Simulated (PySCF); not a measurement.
A homologous series of growing length: n-germane mercapto/mercapto. Gas-phase values, no solvent. One relaxed conformer stands for each flexible species; it need not be the lowest. Strings in code marks are SMILES.

The brightest of the four lowest singlets (TDA) from two functionals at the same geometries (B3LYP-D3(BJ)/def2-SVP), both in PySCF: PBE-D3(BJ)/def2-TZVP and B3LYP-D3(BJ)/def2-TZVP. B3LYP has the VWN-RPA correlation part, as in Gaussian. The brightest state is picked for each functional separately, so it need not be the same state in both. Excitations are Tamm–Dancoff values on a coarser integration grid. The basis has no diffuse functions, so Rydberg states are missing or too high.

| species | PBE-D3(BJ)/def2-TZVP (eV) |
|---|---|
| n = 2 (`[SH][GeH2][GeH2][SH]`) | 4.46 |
| n = 3 (`[SH][GeH2][GeH2][GeH2][SH]`) | 4.13 |
| n = 4 (`[SH][GeH2][GeH2][GeH2][GeH2][SH]`) | 4.10 |
| n = 5 (`[SH][GeH2][GeH2][GeH2][GeH2][GeH2][SH]`) | 4.08 |
| n = 6 (`[GeH2]([GeH2][GeH2][GeH2][GeH2][GeH2][SH])[SH]`) | 3.87 |

Task: What does B3LYP-D3(BJ)/def2-TZVP give for each?

Result: 
- n = 2 (`[SH][GeH2][GeH2][SH]`): 4.83
- n = 3 (`[SH][GeH2][GeH2][GeH2][SH]`): 4.59
- n = 4 (`[SH][GeH2][GeH2][GeH2][GeH2][SH]`): 4.60
- n = 5 (`[SH][GeH2][GeH2][GeH2][GeH2][GeH2][SH]`): 5.48
- n = 6 (`[GeH2]([GeH2][GeH2][GeH2][GeH2][GeH2][SH])[SH]`): 5.34
Over these rows, drawn at random from the members with no instability flagged (it was tested for open shells, ions and some series alone), PBE minus B3LYP-D3(BJ): from -1.47 eV to -0.37 eV. The large differences at n = 5 and n = 6 aren't shifts of one state: the brightest singlet is the third in B3LYP for both, but the second (n = 5) and the first (n = 6) in PBE. For n = 2 to 4 it is the lowest singlet in both functionals.
